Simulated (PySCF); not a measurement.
Calculation: PySCF with ωB97X-D3(BJ)/def2-SVP // B3LYP-D3(BJ)/def2-SVP. Isolated molecules, 0 K electronic values unless said otherwise. Delta-SCF ions had no search for a lower state. 

Reference species: C4H16Si6 with the pieces (SMILES) [SiH2]1C2[SiH2]C3[SiH2]C1[SiH2]C([SiH2]2)[SiH2]3 (neutral, multiplicity 1).

```json
{
 "HOMO–LUMO gap": "12.66 eV",
 "dipole_moment": "0.00 D",
 "HOMO": "-10.57 eV",
 "vertical ionisation energy (Delta-SCF)": "10.34 eV"
}
```

Changed species: C10H16 with the pieces (SMILES) C1C2CC3CC1CC(C2)C3.

Task: What does the change do to the HOMO–LUMO gap, dipole moment, HOMO and vertical ionisation energy (Delta-SCF)?

Result: the HOMO–LUMO gap rises by 0.83 eV, to 13.49 eV; the dipole moment stays essentially unchanged; the HOMO increases by 0.34 eV, to -10.23 eV; the vertical ionisation energy (Delta-SCF) falls by 0.30 eV, to 10.04 eV.
